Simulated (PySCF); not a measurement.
Compound: C₄H₉NO₂.
InChI=1S/C4H9NO2/c1-4(2,3)5(6)7/h1-3H3

Method used: PySCF, PBE0-D3(BJ)/def2-SVP geometry optimisation, gas phase.

Masses are those of the commonest isotopes; rigid-rotor values at the optimised geometry. 

(1) What are A, B and C (MHz)?

(2) Classify the top.

(3) What does the inertial defect say?

(4) Give the coordinates in the principal-axis frame, origin at the centre of mass.

(5) List the rotational levels J(Ka,Kc) to J = 4 (MHz).

(6) Which lines would a microwave search look for?

(7) Estimate the classical rotational partition function at 10 K, 50 K and 200 K.

Answers

(1) Ia = 148.26, Ib = 199.30, Ic = 236.12 u·Å²; 505379 MHz·u·Å²/I gives A = 3409, B = 2536, C = 2140 MHz.

(2) An asymmetric top: κ = (2 × 2536 − 3409 − 2140)/(3409 − 2140) = -0.38.

(3) Not planar: Δ = Ic − Ia − Ib = -111.44 u·Å². For a rigid frame Δ = −2 Σ m c², so Σ m c² = 55.72 u·Å² lies off the ab plane: 17.63 from hydrogen and 38.10 from heavier atoms. The atom farthest from that plane is 2.17 Å away.

(4) The sense of each axis is arbitrary; atoms in the order of the calculation.
```tsv
atom	mass (u)	a (Å)	b (Å)	c (Å)
C1	12.000	1.067	-0.730	1.269
C2	12.000	0.654	0.007	0.000
C3	12.000	1.070	-0.759	-1.250
C4	12.000	1.157	1.437	-0.016
N5	14.003	-0.883	0.020	0.000
O6	15.995	-1.448	1.087	0.000
O7	15.995	-1.430	-1.058	-0.001
H8	1.008	2.163	-0.817	1.299
H9	1.008	0.741	-0.183	2.167
H10	1.008	0.630	-1.737	1.290
H11	1.008	0.641	-1.770	-1.246
H12	1.008	0.738	-0.238	-2.161
H13	1.008	2.166	-0.837	-1.281
H14	1.008	2.256	1.425	0.001
H15	1.008	0.798	1.998	0.857
H16	1.008	0.827	1.967	-0.920
```

(5) Above 0(0,0):
J = 1: 1(0,1) 4676, 1(1,1) 5549, 1(1,0) 5944
J = 2: 2(0,2) 13921, 2(1,2) 14506, 2(1,1) 15692, 2(2,1) 18311, 2(2,0) 18418
J = 3: 3(0,3) 27565, 3(1,3) 27881, 3(1,2) 30234, 3(2,2) 32339, 3(2,1) 32830, 3(3,1) 37752, 3(3,0) 37771
J = 4: 4(0,4) 45482, 4(1,4) 45625, 4(1,3) 49453, 4(2,3) 50958, 4(2,2) 52234, 4(3,2) 56625, 4(3,1) 56751, 4(4,1) 63975, 4(4,0) 63978
The levels of one J sum to (2J + 1)J(J + 1)(A + B + C)/3.

(6) The dipole components are |μa| = 3.64 D, |μb| = 0.05 D, |μc| = 0.00 D; the mirror of this Cs structure is the ab plane, so μc vanishes by symmetry (the 0.01 D computed is a residue) and there are no c-type lines. The squared components, which scale the intensities, stand as 1.00 : 0.00 (a : b). Some lines, for components of 0.1 D or more:

| type | branch | J(Ka,Kc) | MHz | lower level (cm⁻¹) |
| --- | --- | --- | --- | --- |
| a | Q | 1(1,0) ← 1(1,1) | 395 | 0.185 |
| a | Q | 2(1,1) ← 2(1,2) | 1186 | 0.484 |
| a | R | 1(0,1) ← 0(0,0) | 4676 | 0.000 |
| a | R | 2(1,2) ← 1(1,1) | 8957 | 0.185 |
| a | R | 2(0,2) ← 1(0,1) | 9245 | 0.156 |
| a | R | 2(1,1) ← 1(1,0) | 9747 | 0.198 |

(7) Point group Cs, symmetry number σ = 1; q = (√π/σ)·√((kT/h)³/(ABC)), k/h = 20836.6 MHz/K: 1240 at 10 K, 13900 at 50 K, 111000 at 200 K.

PBE0-D3(BJ)/def2-SVP frequencies: not computed here. Constants of a rigid frame at the computed geometry: no zero-point averaging, no centrifugal distortion. A rigid rotor knows nothing of internal rotation, which can split or shift real lines. Quadrupole hyperfine structure (14N) is left out.

Shape of the structure used: `[CH3:1][C:2]([CH3:3])([CH3:4])[N+:5](=[O:6])[O-:7]`: C1–C2–N5–O6 120°.

The PBE0-D3(BJ)/def2-SVP geometry optimisation behind this (16 atoms in its input) took 49 s of wall time on one thread of Intel Xeon Platinum 8559C, with a peak memory of 0.6 GiB. The host was shared with other jobs, which can slow a run.
